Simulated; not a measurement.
The numbers below are computed, except where a source is named.
Species: the fermium ion Fm+. Configuration: [Rn] 5f12 6f1 (not the ground configuration).

Code: a radial shooting solver on a logarithmic mesh with Libxc functionals. Model: scalar-relativistic Kohn-Sham, PBE, spin-unpolarised, spherical densities, point nucleus.

Energy parts (hartree):
| part | energy |
|---|---|
| total | -34733.0682 |
| kinetic | 42689.2990 |
| electron-nucleus | -89598.3724 |
| Hartree | 12726.6772 |
| exchange-correlation | -550.6720 |

Orbitals (lengths in bohr, moments of r in powers of bohr):
orbital  occ.  eigenvalue (hartree)      <r^2>      <r>   <1/r>
1s          2             -5255.346  0.0002038  0.01196   145.0
2s          2             -1015.751   0.003013  0.05020   34.17
2p          6             -814.1761   0.002845  0.04811   26.91
3s          2             -263.3373    0.01936   0.1299   12.46
3p          6             -208.5171    0.02161   0.1364   10.45
3d         10             -167.4708    0.01815   0.1247   9.593
4s          2             -70.49330    0.08781   0.2790   5.454
4p          6             -52.67996     0.1054   0.3047   4.666
4d         10             -37.04038     0.1139   0.3149   4.208
4f         14             -21.22327     0.1078   0.3047   3.869
5s          2             -16.47972     0.3581   0.5661   2.522
5p          6             -10.77859     0.4645   0.6434   2.135
5d         10              -5.42841     0.6277   0.7434   1.793
6s          2              -2.62457      1.748    1.250   1.063
6p          6              -1.32894      2.875    1.596  0.8079
5f         12              -0.59590      1.524    1.109   1.214
6f          1              -0.09136      84.56    8.738  0.1306

The highest occupied level is 6f at -2.486 eV. Summed over all electrons, <r^2> = 137.2 bohr^2, which gives a Langevin (diamagnetic) susceptibility term of -109 x 10^-6 cm^3/mol. The density falls to 0.001 e/bohr^3 at r = 3.55 bohr.

The calculation behind this took 0.18 s on one thread (processor not recorded).
